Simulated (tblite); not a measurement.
**Question.** What does the GFN2-xTB structure of `C(C)S[SiH2]N[SiH3]` look like in three dimensions?

**Answer.** 
```
atom  x, y, z in Å
C1    -3.0188   -0.3507    0.4153
C2    -2.3563    0.9009   -0.1249
S3    -0.7812    1.2747    0.7212
Si4    0.5291   -0.1026   -0.2592
N5     2.0930    0.3486    0.2809
Si6    3.5922   -0.4387   -0.0826
H7    -3.9839   -0.4962   -0.0666
H8    -3.1741   -0.2577    1.4874
H9    -2.4009   -1.2257    0.2286
H10   -2.9847    1.7738    0.0471
H11   -2.1501    0.8158   -1.1911
H12    0.3783    0.0817   -1.7022
H13    0.1978   -1.4783    0.1144
H14    2.1244    1.0784    0.9735
H15    3.5846   -0.7039   -1.5193
H16    4.6399    0.4961    0.3180
H17    3.7036   -1.7042    0.6486
```

Orientation and origin are arbitrary. Atoms count from 1 in this order. Of the pairs four or more bonds apart, Si4···H9 is among the closest relative to their van der Waals radii: 3.18 Å, 96 % of the sum of Bondi's values. N5 (nitrogen bridging silicon atoms) is planar (angles 127.1°, 116.5° and 115.8°, sum 359.5°, 0.06 Å off the plane of its three neighbours). Si6 (SiH3 silicon) is distorted tetrahedral (angles from 105.8° to 112.9°). Si4 (SiH2 silicon) is distorted tetrahedral (angles from 104.2° to 111.9°).

Bonds between heavy atoms (Å): C1–C2 1.516, C2–S3 1.827, S3–Si4 2.139, Si4–N5 1.715, N5–Si6 1.732.

The geometry is computed with GFN2-xTB (gas phase).

Point group: C1 (no symmetry element, even within 0.4 Å). Its GFN2-xTB frequencies are all real (lowest 23 cm⁻¹). The numbers are those of one conformer (C1–C2–S3–Si4 79°, C2–S3–Si4–N5 171°, S3–Si4–N5–Si6 176°). 3 starts were optimised and ended at 0.00, 0.06 and 1.82 kcal/mol (GFN2-xTB); the lowest of these is shown.

Wall times with 17 atoms in the input: GFN2-xTB harmonic vibrations run, 0.67 s; GFN2-xTB geometry optimisation, 1.1 s. They ran on one thread of Arm Neoverse V1. This isn't a like-for-like benchmark. The hosts were shared with other jobs.
